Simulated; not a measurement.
Program: an electronic-structure code.

input.yaml

```yaml
crystal:
  lattice:
    - [9.864, 0.0, 0.0]
    - [-4.932, 8.542475, 0.0]
    - [0.0, 0.0, 11.0]
  atoms:
    - { symbol: C, position: [0.00470347, -0.00318741, 0.08185292] }
    - { symbol: C, position: [0.17195109, 0.08065703, 0.08310517] }
    - { symbol: C, position: [0.00453777, 0.24661404, 0.07881038] }
    - { symbol: C, position: [0.1710616, 0.33048257, 0.0857344] }
    - { symbol: C, position: [0.00452717, 0.49618807, 0.0788259] }
    - { symbol: C, position: [0.17107061, 0.57886281, 0.0857118] }
    - { symbol: C, position: [0.00471321, 0.74617244, 0.08189696] }
    - { symbol: C, position: [0.17195311, 0.82957319, 0.08312424] }
    - { symbol: C, position: [0.25535669, -0.00317951, 0.081904] }
    - { symbol: C, position: [0.42161688, 0.07994952, 0.0788709] }
    - { symbol: C, position: [0.25477828, 0.24630243, 0.0865045] }
    - { symbol: C, position: [0.42265932, 0.33049464, 0.08560758] }
    - { symbol: C, position: [0.25155524, 0.49491908, 0.0931724], spin: -0.05 }
    - { symbol: C, position: [0.42160602, 0.57995771, 0.12823459] }
    - { symbol: C, position: [0.25477627, 0.74674476, 0.08653182] }
    - { symbol: C, position: [0.42266899, 0.830463, 0.08570199] }
    - { symbol: C, position: [0.5053392, -0.00300961, 0.07884631] }
    - { symbol: C, position: [0.6716951, 0.08012864, 0.0773286] }
    - { symbol: C, position: [0.50533911, 0.24661234, 0.07881246] }
    - { symbol: C, position: [0.67169296, 0.32982994, 0.07728474] }
    - { symbol: C, position: [0.50660947, 0.49492451, 0.09300698], spin: -0.05 }
    - { symbol: C, position: [0.67104007, 0.57885664, 0.08559965] }
    - { symbol: C, position: [0.50659782, 0.74995349, 0.09312531], spin: -0.05 }
    - { symbol: C, position: [0.67104008, 0.83044998, 0.08563761] }
    - { symbol: C, position: [0.75490796, -0.00300875, 0.07881973] }
    - { symbol: C, position: [0.92157299, 0.07994305, 0.07884519] }
    - { symbol: C, position: [0.75492925, 0.24659452, 0.07631898] }
    - { symbol: C, position: [0.92139304, 0.32982907, 0.07730096] }
    - { symbol: C, position: [0.75491173, 0.49619352, 0.07879802] }
    - { symbol: C, position: [0.92158198, 0.57990946, 0.07885045] }
    - { symbol: C, position: [0.75522335, 0.74675964, 0.08644833] }
    - { symbol: C, position: [0.92086789, 0.82957098, 0.08308018] }
    - { symbol: C, position: [0.42162212, 0.57991846, 0.2715379] }
    - { symbol: H, position: [0.36088049, 0.45848708, 0.30499562] }
    - { symbol: H, position: [0.54306301, 0.64063057, 0.30491266] }
    - { symbol: H, position: [0.36086469, 0.6406274, 0.30486107] }
magnetization:
  spin_polarized: true
basis:
  ecutwfc: 420.0
kpoints:
  mp_grid: { grid: [2, 2, 1] }
hamiltonian:
  xc: pbesol
  pseudopotentials: { kind: paw, paw: { folder: soft_1 } }
scf:
  occupations: { method: gaussian, width: 0.05 }
  lower_state_search: "off"
  max_iter: 2
neb:
  images: 5
  f_tol: 0.03
  initial_path: idpp
  max_iterations: 8
  final_atoms:
    - { symbol: C, position: [0.00498758, 0.00350899, 0.07865626] }
    - { symbol: C, position: [0.17139745, 0.08650124, 0.07696402] }
    - { symbol: C, position: [0.00361357, 0.25279647, 0.08300019] }
    - { symbol: C, position: [0.17249433, 0.33865756, 0.0904224] }
    - { symbol: C, position: [-0.00024399, 0.5009597, 0.08690171] }
    - { symbol: C, position: [0.16780731, 0.58664858, 0.12043022] }
    - { symbol: C, position: [0.00428466, 0.75343946, 0.08167223] }
    - { symbol: C, position: [0.17229131, 0.8368786, 0.07992772] }
    - { symbol: C, position: [0.25485252, 0.00359738, 0.0740984] }
    - { symbol: C, position: [0.4206794, 0.08604336, 0.07183729] }
    - { symbol: C, position: [0.25621435, 0.25271025, 0.08554248] }
    - { symbol: C, position: [0.41994267, 0.33186134, 0.0909523] }
    - { symbol: C, position: [0.25167292, 0.49889847, 0.10382664] }
    - { symbol: C, position: [0.41923749, 0.58958461, 0.13039935] }
    - { symbol: C, position: [0.25559614, 0.7570334, 0.08885326] }
    - { symbol: C, position: [0.42101656, 0.83746272, 0.08405225] }
    - { symbol: C, position: [0.5043876, 0.0035174, 0.07322309] }
    - { symbol: C, position: [0.67060199, 0.08631341, 0.07428895] }
    - { symbol: C, position: [0.50354587, 0.25218257, 0.07723085] }
    - { symbol: C, position: [0.67107326, 0.33633269, 0.07755954] }
    - { symbol: C, position: [0.50890075, 0.49844674, 0.12378096] }
    - { symbol: C, position: [0.67525879, 0.58841859, 0.09179986] }
    - { symbol: C, position: [0.50576683, 0.75725553, 0.09776962] }
    - { symbol: C, position: [0.66943139, 0.83694091, 0.08915786] }
    - { symbol: C, position: [0.75353238, 0.00358217, 0.07926519] }
    - { symbol: C, position: [0.92165523, 0.08791214, 0.07964312] }
    - { symbol: C, position: [0.75316415, 0.25344753, 0.07459424] }
    - { symbol: C, position: [0.91998188, 0.33702376, 0.08062264] }
    - { symbol: C, position: [0.75457507, 0.50323303, 0.07965532] }
    - { symbol: C, position: [0.92060814, 0.58614697, 0.08032997] }
    - { symbol: C, position: [0.75433, 0.75182875, 0.0884935] }
    - { symbol: C, position: [0.92196184, 0.83667174, 0.08092006] }
    - { symbol: C, position: [0.46929717, 0.5424199, 0.24511439] }
    - { symbol: H, position: [0.16374172, 0.59224348, 0.22323057] }
    - { symbol: H, position: [0.37674648, 0.44784086, 0.29819182] }
    - { symbol: H, position: [0.56772144, 0.63534552, 0.29486441] }
  order_check: false
```

Run as:

```bash
$ dft run input.yaml --threads 4 --pin off --max-ram 10240MiB --backend cpu --events-out ev --progress --plain --runs-dir out
```

Does this input run?

The run did not converge.

```
[...]
Error: did not converge after 2 iterations: dr2 = 2.11e1 (threshold 1.00e-7), under the density mixer `msr1`, which `scf.mixing.algorithm: auto` chose by the deck's other keys (type `scf.mixing.algorithm: msr1` to keep it); raise `scf.max_iter`, which need not help a stalled SCF, or adjust the mixing (`scf.mixing`) or, under a smearing, its width (`scf.occupations.width`, in either direction: another width is another result); this run sums exchange and correlation on more points than the dense …
```

The run behind this (36 atoms in its input, 2 SCF iterations) lasted 7.4 s of wall time on 4 threads of Arm Neoverse V1, with a peak memory of 2.2 GiB. The host was shared, so the time is rough. The program was a development build.
